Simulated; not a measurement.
Effect of the nuclear size on the lawrencium ion Lr2+, [Rn] 5f14 7s1. Calculated with a radial shooting solver on a logarithmic mesh with Libxc functionals: Dirac Kohn-Sham, relativistic LDA (MacDonald-Vosko exchange, VWN5 correlation), spin-unpolarised, spherical densities, finite nucleus; Fermi nuclear charge, rms radius 5.95 fm. The rms radius is varied about that value; shifts are against it.

rms radius (fm)  total energy shift (eV)  density at nucleus (e/bohr^3)  1s1/2 shift (meV)  2s1/2 shift (meV)  5p1/2 shift (meV)  6s1/2 shift (meV)  6p1/2 shift (meV)  7s1/2 shift (meV)  7p1/2 (empty) shift (meV)
5.1853                              -256                      1.707e+07             -94400             -18000              -36.7              -67.0              -3.64              -7.72                      0.620
5.56                                -131                      1.621e+07             -48400              -9220              -18.9              -34.3              -1.87              -3.95                      0.317
5.9465                                 0                      1.542e+07              0.000              0.000              0.000              0.000              0.000              0.000                      0.000
6.2141                              92.0                      1.492e+07              34000               6480               13.3               24.1               1.32               2.77                     -0.222
7.112                                408                      1.349e+07             151000              28700               59.2                107               5.90               12.3                     -0.976

Slopes of the eigenvalues against <r^2> in GHz/fm^2, as finite differences over the two radii next to the reference (eigenvalue slopes, not the field-shift constants of lines): 1s1/2 2590000, 2s1/2 493000, 5p1/2 1010, 6s1/2 1830, 6p1/2 100, 7s1/2 211, 7p1/2 (empty) -16.9.

Run times: 5 timed runs behind this took 0.2 s of wall time each, on one thread of Arm Neoverse V2. The hosts were shared, so the times are rough.
